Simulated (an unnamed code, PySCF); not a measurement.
Gas-phase reaction (SMILES): [Cl][Ge][Cl] → [Cl][Ge] + Cl atom; the Cl-Ge bond at the site shown breaks (other sites are not compared here).

Structures are relaxed separately at B3LYP-D3(BJ)/def2-TZVP in the unnamed code. Cores are frozen in the correlated levels unless marked. Open shells are spin-unrestricted. No spin-orbit coupling. The frozen core is the preceding noble-gas configuration, with the filled d and f shells of earlier blocks. Non-relativistic. CBS marks a two-point X^-3 extrapolation of the correlation energy; Hartree-Fock from the larger set. Thermal terms are rigid-rotor harmonic-oscillator values from B3LYP-D3(BJ) frequencies (PySCF) at 298.15 K and 1 atm. 1 Eh = 627.5095 kcal/mol. Atoms have translation alone.

```tsv
species	E, CCSD(T)/CBS(def2-TZVPP,def2-QZVPP) (unnamed code) (Eh)	E, PBE/def2-TZVPD (unnamed code) (Eh)	H - E (Eh)
[Cl][Ge][Cl]	-2995.15762	-2996.83871	0.00716
[Cl][Ge]	-2535.29323	-2536.72044	0.00451
Cl atom	-459.70849	-459.95933	0.00236
```

**Question.** Work out ΔE and ΔH at 298.15 K at the first level, then ΔH at the second.

**Answer.** 
1. ΔE = [(-2535.29323) + (-459.70849)] - [(-2995.15762)] = 0.15590 Eh = 97.8 kcal/mol at CCSD(T)/CBS(def2-TZVPP,def2-QZVPP).
2. The terms H - E add up to -0.00029 Eh, so ΔH = (0.15590 + (-0.00029))×627.5095 = 97.6 kcal/mol.
3. At PBE/def2-TZVPD the same steps give ΔE = 99.7 and ΔH = 99.6 kcal/mol, a shift of +2.0 from the first level.
4. These values are not checked against measurement here, since the tables used lack a sound gas-phase enthalpy of formation for at least one species.
